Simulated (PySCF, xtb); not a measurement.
C₂H₈O₂Si, SMILES [SiH2](OC)OC.

xtb with GFN2-xTB at its own geometry gives an orbital gap of 6.71 eV and a dipole moment of 1.67 D.

Geometry optimised at ωB97X-D3(BJ)/def2-SVP. One conformer was computed; it need not be the lowest.

Task: What does PySCF with PBE/def2-TZVP give? (Estimate from the structure and the level; the computed values follow.)

Result: gap 6.43 eV (levels -6.58 and -0.16 eV), dipole 1.52 D.
